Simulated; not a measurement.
Reactions of `O=CN[SiH2]O`.

Gas-phase electronic energies from the program, PBE0-D4/def2-TZVP geometries. CBS: MP2 limit from def2 TZ/QZ plus the TZ coupled-cluster correction, frozen cores. This one scheme is used for every species. One conformer a species, not always the lowest.

| reaction | CCSD/CBS(def2) (kcal/mol) |
| --- | --- |
| `O=CN[SiH2]O` + `CO[SiH](O)O` → `CO[SiH](O)O[SiH2]O` + `NC=O` | -14.1 |
| `O=CN[SiH2]O` + `O[SiH2]F` → `O[SiH2]O[SiH2]F` + `NC=O` | -13.1 |
| `O=CN[SiH2]O` + `C[SiH](O)O` → `C[SiH](O)O[SiH2]O` + `NC=O` | -13.6 |
| `O=CN[SiH2]O` + `C[SiH2]N` → `C[SiH2]N[SiH2]O` + `NC=O` | -0.9 |

(1) Give the CCSD(T)/CBS values in the same order. (Best estimate.)

Largest T1 diagnostic: 0.016, for `NC=O`.

## Answers

(1) Computed: -13.7, -12.3, -13.1, -0.7 kcal/mol.

Wall-clock times of runs on species here: PBE0-D4/def2-TZVP vibrational analysis (6 runs), 7 s to 2.6 min each. They ran on 2 to 4 threads of AMD EPYC 9R45 or Arm Neoverse V1 (where recorded). Some shared hosts; development build.
